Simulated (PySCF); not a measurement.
PySCF input file for Si(F)2(Br)(NH2) (BrF₂H₂NSi), SMILES F[Si](Br)(N)F, PBE0/def2-TZVP. Coordinates come from a PBE0-D3(BJ)/def2-SVP optimisation. This is a generated structure with no PubChem entry under its InChIKey; it may be hypothetical. Other conformers were not sampled.

```python
import numpy as np
from pyscf import gto, scf, dft, lo
from pyscf.data import radii
from pyscf.prop.polarizability import rks as pol

mol = gto.M(
    atom='''
    N     1.41764729    1.65647382    0.00000001
    Si   -0.04432948    0.81396965   -0.00000000
    F    -0.87622950    1.22259544    1.30932940
    F    -0.87622947    1.22259544   -1.30932942
    Br    0.07189589   -1.38443544    0.00000000
    H     1.97642811    1.72881526    0.84192002
    H     1.97642813    1.72881526   -0.84191997
    ''',
    basis='def2-TZVP',
    charge=0,
    spin=0,
    symmetry=True,
    max_memory=1600,
    verbose=4,
)
mf = dft.RKS(mol, xc='pbe0').density_fit(auxbasis='def2-universal-jkfit')
mf.grids.level = 3
mf.conv_tol = 1e-10
mf.max_cycle = 100
mf.kernel()
mf.analyze()

dm = mf.make_rdm1()
dma, dmb = (dm[0], dm[1]) if dm.ndim == 3 else (dm / 2, dm / 2)
S, Zs, sl = mol.intor('int1e_ovlp'), mol.atom_charges(), mol.aoslice_by_atom()[:, 2:]
def atom_sum(d, blocks=sl):
    return np.array([d[p0:p1].sum() for p0, p1 in blocks])
pop = {'Mulliken': (atom_sum(np.diag(dma @ S)), atom_sum(np.diag(dmb @ S)))}
for name, c in (('lowdin', lo.orth_ao(mol, 'lowdin', pre_orth_ao=None)), ('meta_lowdin', lo.orth_ao(mol, 'meta_lowdin'))):
    c = S @ c
    pop[name] = (atom_sum(np.diag(c.T @ dma @ c)), atom_sum(np.diag(c.T @ dmb @ c)))
orbo = mf.mo_coeff[:, mf.mo_occ > 0]
c = S @ lo.vec_lowdin(lo.iao.iao(mol, orbo), S)
ref = lo.iao.reference_mol(mol).aoslice_by_atom()[:, 2:]
pop['IAO'] = (atom_sum(np.diag(c.T @ dma @ c), ref), atom_sum(np.diag(c.T @ dmb @ c), ref))
for name, (a, b) in pop.items():
    print(name, 'charges', (Zs - a - b).round(4), 'spin', (a - b).round(4))
PS, RS = (dma + dmb) @ S, (dma - dmb) @ S
mayer = np.array([[(PS[a:b, c:d] * PS[c:d, a:b].T + RS[a:b, c:d] * RS[c:d, a:b].T).sum() for c, d in sl] for a, b in sl])
c = S @ lo.orth_ao(mol, 'lowdin', pre_orth_ao=None)
wa, wb = c.T @ dma @ c, c.T @ dmb @ c
wiberg = np.array([[2 * (wa[a:b, e:f]**2 + wb[a:b, e:f]**2).sum() for e, f in sl] for a, b in sl])
for i in range(mol.natm):
    for j in range(i):
        if max(mayer[i, j], wiberg[i, j]) > 0.1:
            print(f'bond order {mol.atom_symbol(j)}{j + 1}-{mol.atom_symbol(i)}{i + 1}: Mayer {mayer[i, j]:.3f}, Wiberg (Lowdin) {wiberg[i, j]:.3f}')
# multipoles about the centre of nuclear charge
Zn = np.array([gto.charge(mol.atom_pure_symbol(i)) for i in range(mol.natm)])
O = Zn @ mol.atom_coords() / Zn.sum()
R = mol.atom_coords() - O
with mol.with_common_orig(O):
    r, rr = mol.intor('int1e_r'), mol.intor('int1e_rr').reshape(3, 3, mol.nao, mol.nao)
dip = (Zs @ R - np.einsum('xij,ij->x', r, dma + dmb)) * 2.541746473
q2 = np.einsum('a,ax,ay->xy', Zs, R, R) - np.einsum('xyij,ij->xy', rr, dma + dmb)
quad = (1.5 * q2 - 0.5 * np.trace(q2) * np.eye(3)) * 1.3450342
print('dipole / D', dip.round(4), 'traceless quadrupole (Buckingham) / D A', quad.round(4))
# charges fitted to the electrostatic potential on shells of 1.4 to 2.0 van der Waals radii
rv = radii.VDW[Zn]
leb = dft.LebedevGrid.MakeAngularGrid(50)[:, :3]
pts = np.vstack([p for s in (1.4, 1.6, 1.8, 2.0) for i in range(mol.natm) for p in [mol.atom_coord(i) + s * rv[i] * leb]
                 for p in [p[(np.linalg.norm(p[:, None] - mol.atom_coords(), axis=2) >= s * rv - 1e-6).all(1)]]])
A = 1 / np.linalg.norm(pts[:, None] - mol.atom_coords(), axis=2)
V = A @ Zs - np.hstack([np.einsum('gij,ij->g', mol.intor('int1e_grids', grids=p), dma + dmb) for p in np.array_split(pts, 40)])
n = mol.natm
esp = np.linalg.solve(np.block([[A.T @ A, np.ones((n, 1))], [np.ones((1, n)), np.zeros((1, 1))]]), np.r_[A.T @ V, mol.charge])[:n]
print('ESP charges', esp.round(4))
p = pol.Polarizability(mf)
p.max_cycle_cphf = 60
try:
    alpha = p.polarizability()
except RuntimeError as err:
    print('polarisability failed:', err)
```

It prints:

```
PySCF version 2.14.0

[INPUT] verbose = 4
[INPUT] num. atoms = 7
[INPUT] num. electrons = 76
[INPUT] charge = 0
[INPUT] spin (= nelec alpha-beta = 2S) = 0
[INPUT] symmetry True subgroup None
[INPUT] Mole.unit = angstrom
[INPUT] Symbol           X                Y                Z      unit          X                Y                Z       unit  Magmom
[INPUT]  1 N      1.417647290000   1.656473820000   0.000000010000 AA    2.678965119332   3.130281852312   0.000000018897 Bohr   0.0
[INPUT]  2 Si    -0.044329480000   0.813969650000   0.000000000000 AA   -0.083770576444   1.538179712208   0.000000000000 Bohr   0.0
[INPUT]  3 F     -0.876229500000   1.222595440000   1.309329400000 AA   -1.655833777265   2.310370542742   2.474273972841 Bohr   0.0
[INPUT]  4 F     -0.876229470000   1.222595440000  -1.309329420000 AA   -1.655833720573   2.310370542742  -2.474274010636 Bohr   0.0
[INPUT]  5 Br     0.071895890000  -1.384435440000   0.000000000000 AA    0.135863541582  -2.616203818742   0.000000000000 Bohr   0.0
[INPUT]  6 H      1.976428110000   1.728815260000   0.841920020000 AA    3.734907832792   3.266987361369   1.590998256588 Bohr   0.0
[INPUT]  7 H      1.976428130000   1.728815260000  -0.841919970000 AA    3.734907870586   3.266987361369  -1.590998162102 Bohr   0.0

nuclear repulsion = 450.239480926114
point group symmetry = Cs
symmetry origin: [-7.45944581e-10 -2.98377823e-09 -1.49188910e-09]
symmetry axis x: [ 1.00000000e+00  1.30037709e-09 -4.01280952e-09]
symmetry axis y: [ 1.30037709e-09 -1.00000000e+00  1.83764759e-10]
symmetry axis z: [4.01280952e-09 1.83764712e-10 1.00000000e+00]
num. orbitals of irrep A' = 115
num. orbitals of irrep A" = 75
number of shells = 70
number of NR pGTOs = 320
number of NR cGTOs = 190
basis = def2-TZVP
ecp = {}


[settings echo left out]
init E= -3118.31995464102
HOMO (A') = -0.323748916497509  LUMO (A') = -0.0360573031720293  gap/eV = 7.82849
cycle= 1 E= -3118.86641181943  delta_E= -0.546  |g|= 0.83  |ddm|= 2.39
[...]
MO #133 (A" #50), energy= 3.20134819768302 occ= 0
MO #134 (A' #84), energy= 3.3112073762728 occ= 0
MO #135 (A" #51), energy= 3.32009521651297 occ= 0
MO #136 (A' #85), energy= 3.4116056674507 occ= 0
MO #137 (A" #52), energy= 3.42459459821901 occ= 0
MO #138 (A' #86), energy= 3.63539526625797 occ= 0
MO #139 (A" #53), energy= 3.7675918843304 occ= 0
MO #140 (A' #87), energy= 3.98163764942245 occ= 0
MO #141 (A" #54), energy= 4.00763559955626 occ= 0
MO #142 (A' #88), energy= 4.02932936905606 occ= 0
MO #143 (A" #55), energy= 4.04164996748146 occ= 0
MO #144 (A' #89), energy= 4.07481453545931 occ= 0
MO #145 (A' #90), energy= 4.12811946754634 occ= 0
MO #146 (A" #56), energy= 4.14400881982492 occ= 0
MO #147 (A' #91), energy= 4.14774504561536 occ= 0
MO #148 (A' #92), energy= 4.22449962536412 occ= 0
MO #149 (A' #93), energy= 4.30926182104088 occ= 0
MO #150 (A" #57), energy= 4.31022135670487 occ= 0
MO #151 (A" #58), energy= 4.44978806404558 occ= 0
MO #152 (A" #59), energy= 4.68286392458796 occ= 0
MO #153 (A' #94), energy= 4.74834079322749 occ= 0
MO #154 (A' #95), energy= 4.85599611003585 occ= 0
MO #155 (A" #60), energy= 5.03045937410725 occ= 0
MO #156 (A' #96), energy= 5.03999764091527 occ= 0
MO #157 (A" #61), energy= 5.26645182977224 occ= 0
MO #158 (A' #97), energy= 5.66583385977447 occ= 0
MO #159 (A' #98), energy= 6.22703683786836 occ= 0
MO #160 (A" #62), energy= 6.29300943280449 occ= 0
MO #161 (A' #99), energy= 6.47607559591483 occ= 0
MO #162 (A" #63), energy= 6.85526500768489 occ= 0
MO #163 (A" #64), energy= 6.86217688302226 occ= 0
MO #164 (A" #65), energy= 6.86829589700495 occ= 0
MO #165 (A' #100), energy= 6.86944234460278 occ= 0
MO #166 (A' #101), energy= 6.87343904744583 occ= 0
MO #167 (A' #102), energy= 6.8860479734132 occ= 0
MO #168 (A" #66), energy= 6.88908259187874 occ= 0
MO #169 (A" #67), energy= 6.91880702557574 occ= 0
MO #170 (A' #103), energy= 6.92728584528172 occ= 0
MO #171 (A" #68), energy= 6.93172887212903 occ= 0
MO #172 (A' #104), energy= 6.93344383805591 occ= 0
MO #173 (A' #105), energy= 6.99700762209957 occ= 0
MO #174 (A' #106), energy= 7.14989972935599 occ= 0
MO #175 (A" #69), energy= 7.31501159814479 occ= 0
MO #176 (A' #107), energy= 7.47813345255971 occ= 0
MO #177 (A" #70), energy= 8.31620421269768 occ= 0
MO #178 (A" #71), energy= 8.33424411088565 occ= 0
MO #179 (A' #108), energy= 8.34805293778146 occ= 0
MO #180 (A' #109), energy= 8.38534614445307 occ= 0
MO #181 (A' #110), energy= 8.59765357859448 occ= 0
MO #182 (A" #72), energy= 8.61682441039327 occ= 0
MO #183 (A' #111), energy= 8.63166270055126 occ= 0
MO #184 (A" #73), energy= 8.64385810044511 occ= 0
MO #185 (A' #112), energy= 8.69887945352239 occ= 0
MO #186 (A" #74), energy= 8.87377603855888 occ= 0
MO #187 (A' #113), energy= 11.6136801117561 occ= 0
MO #188 (A' #114), energy= 31.7598351035788 occ= 0
MO #189 (A' #115), energy= 56.9743679604121 occ= 0
MO #190 (A" #75), energy= 57.0441823110638 occ= 0
 ** Mulliken pop on meta-lowdin orthogonal AOs  **
 ** Mulliken pop  **
pop of  0 N 1s            1.99993
pop of  0 N 2s            1.32356
pop of  0 N 3s            0.00212
pop of  0 N 4s            0.00244
pop of  0 N 5s            0.00014
pop of  0 N 2px           1.40472
pop of  0 N 2py           1.72530
pop of  0 N 2pz           1.25061
pop of  0 N 3px           0.00370
pop of  0 N 3py           0.02085
pop of  0 N 3pz           0.00174
pop of  0 N 4px           0.00183
pop of  0 N 4py           0.00084
pop of  0 N 4pz           0.00102
pop of  0 N 3dxy          0.00267
pop of  0 N 3dyz          0.00039
pop of  0 N 3dz^2         0.00173
pop of  0 N 3dxz          0.00140
pop of  0 N 3dx2-y2       0.00207
pop of  0 N 4dxy          0.00040
pop of  0 N 4dyz          0.00016
pop of  0 N 4dz^2         0.00008
pop of  0 N 4dxz          0.00030
pop of  0 N 4dx2-y2       0.00034
pop of  0 N 4f-3          0.00053
pop of  0 N 4f-2          0.00014
pop of  0 N 4f-1          0.00010
pop of  0 N 4f+0          0.00006
pop of  0 N 4f+1          0.00093
pop of  0 N 4f+2          0.00026
pop of  0 N 4f+3          0.00043
pop of  1 Si 1s           1.99999
pop of  1 Si 2s           1.99971
pop of  1 Si 3s           0.77305
pop of  1 Si 4s           0.01100
pop of  1 Si 5s           0.00054
pop of  1 Si 2px          1.99991
pop of  1 Si 2py          1.99990
pop of  1 Si 2pz          1.99990
pop of  1 Si 3px          0.54560
pop of  1 Si 3py          0.61860
pop of  1 Si 3pz          0.42681
pop of  1 Si 4px          0.01093
pop of  1 Si 4py          0.01738
pop of  1 Si 4pz          0.01344
pop of  1 Si 5px          0.00257
pop of  1 Si 5py          0.00074
pop of  1 Si 5pz          0.00296
pop of  1 Si 6px          0.00022
pop of  1 Si 6py          0.00005
pop of  1 Si 6pz          0.00020
pop of  1 Si 3dxy         0.01685
pop of  1 Si 3dyz         0.01521
pop of  1 Si 3dz^2        0.01654
pop of  1 Si 3dxz         0.00873
pop of  1 Si 3dx2-y2      0.02286
pop of  1 Si 4dxy         0.00309
pop of  1 Si 4dyz         0.00315
pop of  1 Si 4dz^2        0.00521
pop of  1 Si 4dxz         0.00537
pop of  1 Si 4dx2-y2      0.00399
pop of  1 Si 4f-3         0.00134
pop of  1 Si 4f-2         0.00082
pop of  1 Si 4f-1         0.00092
pop of  1 Si 4f+0         0.00222
pop of  1 Si 4f+1         0.00094
pop of  1 Si 4f+2         0.00118
pop of  1 Si 4f+3         0.00164
pop of  2 F 1s            1.99997
pop of  2 F 2s            1.84425
pop of  2 F 3s            0.00245
pop of  2 F 4s            0.00052
pop of  2 F 5s            0.00007
pop of  2 F 2px           1.88177
pop of  2 F 2py           1.91545
pop of  2 F 2pz           1.82785
pop of  2 F 3px           0.00166
pop of  2 F 3py           0.00209
pop of  2 F 3pz           0.00075
pop of  2 F 4px           0.00071
pop of  2 F 4py           0.00043
pop of  2 F 4pz           0.00131
pop of  2 F 3dxy          0.00090
pop of  2 F 3dyz          0.00183
pop of  2 F 3dz^2         0.00279
pop of  2 F 3dxz          0.00319
pop of  2 F 3dx2-y2       0.00084
pop of  2 F 4dxy          0.00016
pop of  2 F 4dyz          0.00031
pop of  2 F 4dz^2         0.00050
pop of  2 F 4dxz          0.00058
pop of  2 F 4dx2-y2       0.00015
pop of  2 F 4f-3          0.00001
pop of  2 F 4f-2          0.00006
pop of  2 F 4f-1          0.00004
pop of  2 F 4f+0          0.00006
pop of  2 F 4f+1          0.00011
pop of  2 F 4f+2          0.00005
pop of  2 F 4f+3          0.00001
pop of  3 F 1s            1.99997
pop of  3 F 2s            1.84425
pop of  3 F 3s            0.00245
pop of  3 F 4s            0.00052
pop of  3 F 5s            0.00007
pop of  3 F 2px           1.88177
pop of  3 F 2py           1.91545
pop of  3 F 2pz           1.82785
pop of  3 F 3px           0.00166
pop of  3 F 3py           0.00209
pop of  3 F 3pz           0.00075
pop of  3 F 4px           0.00071
pop of  3 F 4py           0.00043
pop of  3 F 4pz           0.00131
pop of  3 F 3dxy          0.00090
pop of  3 F 3dyz          0.00183
pop of  3 F 3dz^2         0.00279
pop of  3 F 3dxz          0.00319
pop of  3 F 3dx2-y2       0.00084
pop of  3 F 4dxy          0.00016
pop of  3 F 4dyz          0.00031
pop of  3 F 4dz^2         0.00050
pop of  3 F 4dxz          0.00058
pop of  3 F 4dx2-y2       0.00015
pop of  3 F 4f-3          0.00001
pop of  3 F 4f-2          0.00006
pop of  3 F 4f-1          0.00004
pop of  3 F 4f+0          0.00006
pop of  3 F 4f+1          0.00011
pop of  3 F 4f+2          0.00005
pop of  3 F 4f+3          0.00001
pop of  4 Br 1s           1.99997
pop of  4 Br 2s           1.99930
pop of  4 Br 3s           1.99860
pop of  4 Br 4s           1.90428
pop of  4 Br 5s           0.00220
pop of  4 Br 6s           0.00189
pop of  4 Br 2px          1.99998
pop of  4 Br 2py          1.99998
pop of  4 Br 2pz          1.99998
pop of  4 Br 3px          1.99980
pop of  4 Br 3py          1.99972
pop of  4 Br 3pz          1.99980
pop of  4 Br 4px          1.92320
pop of  4 Br 4py          1.48064
pop of  4 Br 4pz          1.91673
pop of  4 Br 5px          0.00112
pop of  4 Br 5py          0.00316
pop of  4 Br 5pz          0.00078
pop of  4 Br 6px          0.00033
pop of  4 Br 6py          0.00153
pop of  4 Br 6pz          0.00035
pop of  4 Br 3dxy         1.99994
pop of  4 Br 3dyz         1.99994
pop of  4 Br 3dz^2        1.99995
pop of  4 Br 3dxz         1.99995
pop of  4 Br 3dx2-y2      1.99993
pop of  4 Br 4dxy         0.00401
pop of  4 Br 4dyz         0.00375
pop of  4 Br 4dz^2        0.00330
pop of  4 Br 4dxz         0.00019
pop of  4 Br 4dx2-y2      0.00965
pop of  4 Br 5dxy         0.00068
pop of  4 Br 5dyz         0.00055
pop of  4 Br 5dz^2        0.00020
pop of  4 Br 5dxz         0.00007
pop of  4 Br 5dx2-y2      0.00038
pop of  4 Br 6dxy         0.00003
pop of  4 Br 6dyz         0.00002
pop of  4 Br 6dz^2        0.00006
pop of  4 Br 6dxz         0.00001
pop of  4 Br 6dx2-y2      0.00011
pop of  4 Br 4f-3         0.00109
pop of  4 Br 4f-2         0.00003
pop of  4 Br 4f-1         0.00064
pop of  4 Br 4f+0         0.00022
pop of  4 Br 4f+1         0.00004
pop of  4 Br 4f+2         0.00036
pop of  4 Br 4f+3         0.00055
pop of  5 H 1s            0.72545
pop of  5 H 2s            0.00575
pop of  5 H 3s            0.00405
pop of  5 H 2px           0.00039
pop of  5 H 2py           0.00138
pop of  5 H 2pz           0.00046
pop of  6 H 1s            0.72545
pop of  6 H 2s            0.00575
pop of  6 H 3s            0.00405
pop of  6 H 2px           0.00039
pop of  6 H 2py           0.00138
pop of  6 H 2pz           0.00046
 [note: PySCF takes these on meta-Lowdin orbitals]
 ** Mulliken atomic charges  **
charge of    0N =     -0.75082
charge of    1Si =      1.46647
charge of    2F =     -0.49086
charge of    3F =     -0.49086
charge of    4Br =     -0.25898
charge of    5H =      0.26252
charge of    6H =      0.26252
Dipole moment(X, Y, Z, Debye):  2.84686,  0.52555,  0.00000
Mulliken charges [-0.5998  0.8639 -0.2891 -0.2891 -0.2     0.2571  0.2571] spin [0. 0. 0. 0. 0. 0. 0.]
lowdin charges [-0.2183 -0.407   0.0291  0.0291  0.2208  0.1732  0.1732] spin [0. 0. 0. 0. 0. 0. 0.]
meta_lowdin charges [-0.7508  1.4665 -0.4909 -0.4909 -0.259   0.2625  0.2625] spin [0. 0. 0. 0. 0. 0. 0.]
IAO charges [-0.8865  1.607  -0.5268 -0.5268 -0.2605  0.2967  0.2967] spin [0. 0. 0. 0. 0. 0. 0.]
bond order N1-Si2: Mayer 1.244, Wiberg (Lowdin) 1.584
bond order Si2-F3: Mayer 1.137, Wiberg (Lowdin) 1.712
bond order Si2-F4: Mayer 1.137, Wiberg (Lowdin) 1.712
bond order Si2-Br5: Mayer 1.168, Wiberg (Lowdin) 1.775
bond order N1-H6: Mayer 0.904, Wiberg (Lowdin) 0.940
bond order Si2-H6: Mayer 0.029, Wiberg (Lowdin) 0.105
bond order N1-H7: Mayer 0.904, Wiberg (Lowdin) 0.940
bond order Si2-H7: Mayer 0.029, Wiberg (Lowdin) 0.105
dipole / D [2.8469 0.5256 0.    ] traceless quadrupole (Buckingham) / D A [[ 4.5903  7.2086  0.    ]
 [ 7.2086 -2.2707  0.    ]
 [ 0.      0.     -2.3196]]
ESP charges [-0.8345  0.5239 -0.1695 -0.1695 -0.1159  0.3828  0.3828]
Isotropic polarizability 47.3362148339
Polarizability anisotropy 15.3900054982
```

Self-consistency was reached. Polarizabilities are in bohr³. The printed anisotropy is formed from the diagonal elements only (43.65, 57.47, 40.89); it leaves out the xy element, 3.15 in these axes, so the rotation-invariant anisotropy is larger.
